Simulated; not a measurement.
`F[Si](S)(Cl)Cl` + `COCC=N` → `CO[Si](F)(S)Cl` + `N=CCCl`  (formal exchange of groups at the Si–Cl bond)

Calculated with an electronic-structure code (gas phase, PBE0-D4/def2-TZVP geometries, no zero-point term in ΔE). CCSD(T)/CBS adds triple-zeta CCSD(T) − MP2 to the extrapolated MP2 energy (def2 sets, frozen cores). This one scheme is used for every species. DFT in def2-TZVPP. B3LYP here is the variant with VWN-RPA as its local correlation; programs differ in this. One conformer a species, not always the lowest.

```
             level  ΔE (kJ/mol)  difference from CCSD(T)/CBS
            PBE-D4        -28.3                          8.3
         r2SCAN-D4        -32.9                          3.7
           PBE0-D4        -30.1                          6.5
          B3LYP-D4        -35.2                          1.4
           ωB97X-V        -31.7                          4.9
               PBE        -27.4                          9.2
            r2SCAN        -32.6                          4.0
              PBE0        -29.3                          7.3
             B3LYP        -33.7                          2.9
    MP2/def2-TZVPP        -36.7                         -0.1
SCS-MP2/def2-TZVPP        -36.6                          0.0
   CCSD/def2-TZVPP        -35.5                          1.1
     HF/def2-QZVPP        -37.4                         -0.8
SCS-MP2/def2-QZVPP        -37.8                         -1.2
      HF/CBS(def2)        -37.5                         -0.9
    CCSD/CBS(def2)        -36.9                         -0.3
       CCSD(T)/CBS        -36.6                            0
```

Largest T1 diagnostic among the species: 0.012.

CCSD(T)/CBS has its own doubt, a few kJ/mol and more with outer-core shells, so smaller differences from it don't rank the levels.

Wall-clock times of runs on species here (6 to 12 atoms): PBE-D4/def2-TZVPP single point (4 runs), 1.8 to 6 s each on 2 to 4 threads, plus one NVIDIA H100 GPU for one of the runs; PBE0-D4/def2-TZVP vibrational analysis, 96 s on 2 threads. They ran on AMD EPYC 7R13 or Arm Neoverse V1 (where recorded). Some hosts and some GPUs were shared, so the times are rough. The program was a development build.
